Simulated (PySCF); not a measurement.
C₄H₉BrOSi.
Numbering: `[Br:1][C@H:2]1[CH2:3][O:4][CH2:5][CH2:6][SiH2:7]1` (hydrogens: H8 on C2; H9, H10 on C3; H11, H12 on C5; H13, H14 on C6; H15, H16 on Si7)

Geometry (PBE0-D3(BJ)/def2-SVP, Å), atoms numbered from 1 in this order:
```xyz
16
C4H9BrOSi angstrom
Br    -4.0154    0.7596    1.1981
C     -2.2698   -0.0662    1.4632
C     -2.3163   -1.5388    1.0454
O     -1.0825   -2.1668    1.2541
C     -0.0744   -1.8299    0.3318
C      0.4887   -0.4231    0.5418
Si    -0.9168    0.8379    0.4913
H     -2.0729   -0.0043    2.5439
H     -3.0631   -2.0801    1.6466
H     -2.6285   -1.6133   -0.0164
H     -0.4605   -1.9353   -0.7031
H      0.7150   -2.5862    0.4614
H      0.9808   -0.3721    1.5276
H      1.2590   -0.2014   -0.2149
H     -1.3920    1.0449   -0.9103
H     -0.5674    2.1511    1.1073
```

Computed with PySCF at PBE0/pcSseg-1 and CAM-B3LYP/def2-SVPD, non-relativistic, on one gas-phase PBE0-D3(BJ)/def2-SVP geometry that isn't relaxed in the solvent. The solvent is an IEF-PCM continuum (van der Waals radii × 1.2). Specific hydrogen bonds and non-electrostatic terms are outside this model. Spin–orbit coupling is left out although an atom past zinc is present.

Gas phase at PBE0/pcSseg-1: HOMO -7.52 eV, LUMO -0.15 eV, dipole 2.11 D.

**Question.** What does the continuum do to the energy, the frontier levels and the dipole at PBE0/pcSseg-1 in acetonitrile?

**Answer.** 
```csv
solvent,ε,E(solvent) − E(gas) (kcal/mol),polarisation term (kcal/mol),distortion of the solute (kcal/mol),HOMO (eV),LUMO (eV),dipole (D)
acetonitrile,35.69,-4.02,-4.53,0.51,-7.51,-0.11,2.77
```

Polarisation term: ½ Σ q·V over the induced surface charges. Distortion: the rise of the solute's own energy as its density leaves the gas-phase optimum.

**Question.** Which radius a makes the point-dipole formula ΔE = −[(ε − 1)/(2ε + 1)]·μ²/a³ give the value in acetonitrile, with the gas-phase dipole?

**Answer.** μ = 0.828 au and |ΔE| = 0.00641 Eh give a = 1.97 Å; the farthest nucleus lies 3.27 Å from the centroid of the nuclei, so such a sphere wouldn't even hold the nuclei. The formula assumes a rigid point dipole at the centre of a sphere.

**Question.** Give the dipole vector in the frame of the coordinates (D, pointing from negative to positive charge), gas and acetonitrile.

**Answer.** Gas (2.00, -0.25, -0.61), solvent (2.63, -0.39, -0.76). Its length changes by +31 % and its direction by 1°.

**Question.** Which Hirshfeld charges (PBE0/pcSseg-1) respond most in acetonitrile (means over atoms taken as equivalent)?

**Answer.** 
```tsv
atoms	environment	gas (e)	solvent (e)	change
Br1	alkyl bromine	-0.041	-0.065	-0.024
O4	cyclic ether oxygen	-0.138	-0.152	-0.014
H14	methylene hydrogen	+0.047	+0.055	+0.008
H8	methine hydrogen	+0.042	+0.050	+0.008
H11	methylene hydrogen	+0.034	+0.041	+0.007
H10	methylene hydrogen	+0.029	+0.034	+0.005
C6	sp3 carbon bound to silicon	-0.166	-0.163	+0.003
H15	Si–H hydrogen	-0.079	-0.083	-0.004
H13	methylene hydrogen	+0.041	+0.045	+0.004
C2	sp3 C–Br carbon	-0.106	-0.103	+0.003
Si7	SiH2 silicon	+0.321	+0.324	+0.003
H12	methylene hydrogen	+0.048	+0.050	+0.002
```

Gas phase at CAM-B3LYP/def2-SVPD: HOMO -8.91 eV, LUMO 0.61 eV, dipole 2.15 D.

**Question.** What does the continuum do to the energy, the frontier levels and the dipole at CAM-B3LYP/def2-SVPD in acetonitrile?

**Answer.** 
```tsv
solvent	ε	E(solvent) − E(gas) (kcal/mol)	polarisation term (kcal/mol)	distortion of the solute (kcal/mol)	HOMO (eV)	LUMO (eV)	dipole (D)
acetonitrile	35.69	-4.27	-4.92	0.65	-8.89	0.62	2.88
```

**Question.** How does the static polarisability (CAM-B3LYP/def2-SVPD, frozen core, with the continuum's full static response) change?

**Answer.** 
| medium | isotropic (au) | principal values (au) | ⟨r²⟩ of the electrons (bohr²) |
| --- | --- | --- | --- |
| gas | 97.6 | 81.0, 93.5, 118.2 | 1591.0 |
| acetonitrile | 135.1 | 118.8, 128.9, 157.5 | 1591.0 |

The isotropic value in acetonitrile is 1.38 times the gas-phase one; no cavity-field correction is applied. ⟨r²⟩ is taken about the centre of nuclear charge.

Wall time of the runs with 16 atoms in the input: PBE0/pcSseg-1 NMR shielding (2 runs), 63 to 75 s each; TDDFT CAM-B3LYP/def2-SVPD (2 runs), 1.8 to 12 min each. They ran on one thread of Arm Neoverse N1. The times give a sense of scale, and aren't a controlled comparison. The hosts were shared with other jobs, which can slow a run.
